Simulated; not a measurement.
Problem. Neutral meitnerium, 109 electrons, occupied as [Rn] 5f14 6d8 7s1 (a chosen configuration; the ground configuration is not known). Method: Dirac Kohn-Sham, BLYP, spin-unpolarised, spherical densities, finite nucleus; open shells are shared between the two j in proportion to 2j + 1; Fermi nuclear charge, rms radius 6.02 fm (estimated from 0.836 A^(1/3) + 0.57 fm); computed with a radial shooting solver on a logarithmic mesh with Libxc functionals. Some entries of the table are withheld. Estimate them.

orbital  occ.  eigenvalue (hartree)  <r> (bohr)  <r^2> (bohr^2)
1s1/2       2             -6533.770     0.01034       0.0001552
2s1/2       2             -1309.674     0.04245        0.002214
2p1/2       2             -1274.678     0.03319        0.001442
2p3/2       4             -932.9864     0.04605        0.002591
3s1/2       2             -347.8701      0.1121         0.01456
3p1/2       2             -330.8144      0.1038         0.01276
3p3/2       4             -248.7376      0.1267         0.01873
3d3/2       4             -221.8828      0.1082         0.01375
3d5/2       6             -207.3714      0.1145         0.01527
4s1/2       2             -97.50826      0.2407         0.06565
4p1/2       2             -89.23136      0.2364         0.06387
4p3/2       4             -66.11603      0.2786         0.08823
4d3/2       4             -53.17115      0.2704         0.08421
4d5/2       6             -49.32918      0.2818         0.09124
4f5/2       6             -32.30809      0.2615         0.07905
4f7/2       8             -31.19120      0.2669         0.08217
5s1/2       2             -24.34487      0.4793          0.2572
5p1/2       2             -20.70778      0.4883          0.2682
5p3/2       4             -14.24515      0.5730          0.3687
5d3/2       4              -8.93497      0.6108          0.4231
5d5/2       6              -8.00614      0.6372          0.4603
6s1/2       2              -4.02461       1.003           1.123
6p1/2       2              -2.78188         (1)           1.313
5f5/2       6              -1.85066      0.7685          0.6924
5f7/2       8              -1.67012      0.7882          0.7294
6p3/2       4              -1.55778         (2)           1.998
7s1/2       1              -0.27886       2.754           8.644
6d3/2     3.2                   (3)       1.930           4.422
6d5/2     4.8                   (4)       2.140           5.527

Solution. 
(1) 6p1/2 <r> (bohr): 1.082
(2) 6p3/2 <r> (bohr): 1.333
(3) 6d3/2 eigenvalue (hartree): -0.23288
(4) 6d5/2 eigenvalue (hartree): -0.15555

The calculation behind this took 0.15 s on one thread (processor not recorded).
